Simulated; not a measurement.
Values are calculated unless marked as measured or tabulated.
Coulomb parameter of the 5f shell of neutral neptunium in the model configuration [Rn] 5f3.5 6d1.5 7s2, as a second difference U = [E(n + 0.25) + E(n - 0.25) - 2 E(n)] / (0.25)^2 with all orbitals relaxed. "Bare": the charge of the atom changes with n. "Screened": the 6d shell takes up the change at fixed total charge, which measures U(5f,5f) + U(6d,6d) - 2 U(5f,6d). Level of theory: Dirac Kohn-Sham, BLYP, spin-unpolarised, spherical densities, point nucleus; open shells are shared between the two j in proportion to 2j + 1 (a radial shooting solver on a logarithmic mesh with Libxc functionals).

case,configuration,E - E(n) (eV)
start,[Rn] 5f3.5 6d1.5 7s2,0.000
bare +0.25,[Rn] 5f3.75 6d1.5 7s2,-1.066
bare -0.25,[Rn] 5f3.25 6d1.5 7s2,1.677
screened +0.25,[Rn] 5f3.75 6d1.25 7s2,-0.659
screened -0.25,[Rn] 5f3.25 6d1.75 7s2,0.809

U(bare) = 9.775 eV, U(screened by 6d) = 2.400 eV, against the Slater integral F0(5f,5f) = 17.896 eV with frozen orbitals. The step up makes a negative ion, whose loosely bound charge lowers the bare value.

Cost: 5 timed runs behind this took 0.22 to 0.23 s of wall time each (median 0.23 s), on one thread (processor not recorded).
